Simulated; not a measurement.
Reactions of H6NOPSi (`OPN[SiH3]`).

Program: an electronic-structure code. Geometries: PBE0-D4/def2-TZVP. ΔE: electronic, gas phase. CBS: MP2 limit from def2 TZ/QZ plus the TZ coupled-cluster correction, frozen cores. This one scheme is used for every species. Functionals use def2-TZVPP. def2 core potentials past Kr. For In, Sb, Se outer-core shells are correlated without core-valence functions, which leaves a few kJ/mol of doubt a bond. Scalar relativity is left out up to krypton. One conformer a species, not always the lowest. Close contacts that the SMILES don't draw, and that count in the energies: In···O 2.48 Å in `OC[CH2][InH2]`.

```tsv
reaction	B2PLYP (kJ/mol)	PBE0-D4 (kJ/mol)	r2SCAN-D4 (kJ/mol)
`OPN[SiH3]` + `F[SiH]1C[Se]1` → `[SiH3]NP` + `O[Si]1(F)C[Se]1`	-72	-70	-73
`OPN[SiH3]` + `C=N[SiH2][SbH2]` → `O[PH][SbH2]` + `C=N[SiH2]N[SiH3]`	-35	-29	-34
`OPN[SiH3]` + `[SiH3][SiH2][SeH]` → `OP[SiH3]` + `[SiH3]N[SiH2][SeH]`	-41	-36	-41
`OPN[SiH3]` + `C=CCS` → `[SiH3]NPS` + `C=CCO`	32	22	24
`OPN[SiH3]` + `OC[CH2][InH2]` → `O[PH][InH2]` + `OCCN[SiH3]`	56	46	54
`OPN[SiH3]` + `C=C(F)[SiH2][SeH]` → `OP[SiH2][SeH]` + `C=C(F)N[SiH3]`	35	19	22
`OPN[SiH3]` + `[OH][AlH2]` → `OPO` + `[AlH2][NH][SiH3]`	21	20	20
`OPN[SiH3]` + `CC[SiH2]O` → `O[SiH2]PO` + `CCN[SiH3]`	85	76	80
`OPN[SiH3]` + SiH₄ → `OP[SiH3]` + `N[SiH3]`	24	15	18
```

Task: Give the CCSD(T)/CBS values in the same order. (Estimate.)

Result: The calculation gave: -72, -33, -41, 32, 67, 39, 22, 86, 23 kJ/mol.

Largest T1 diagnostic: 0.015, for `O[PH][InH2]`.

Wall-clock times of runs on species here (5 to 14 atoms): PBE0-D4/def2-TZVPP single point (27 runs), 0.45 to 13 s each; r2SCAN-D4/def2-TZVPP single point (27 runs), 1.2 to 20 s each; CCSD(T)/def2-TZVPP single point (27 runs), 1 s to 7.3 min each; PBE0-D4/def2-TZVP vibrational analysis (23 runs), 9 s to 5.1 min each. They ran on 2 to 4 threads of various AMD EPYC, Arm Neoverse and Intel Xeon processors (where recorded). Some hosts were shared with other jobs. The program was a development build.
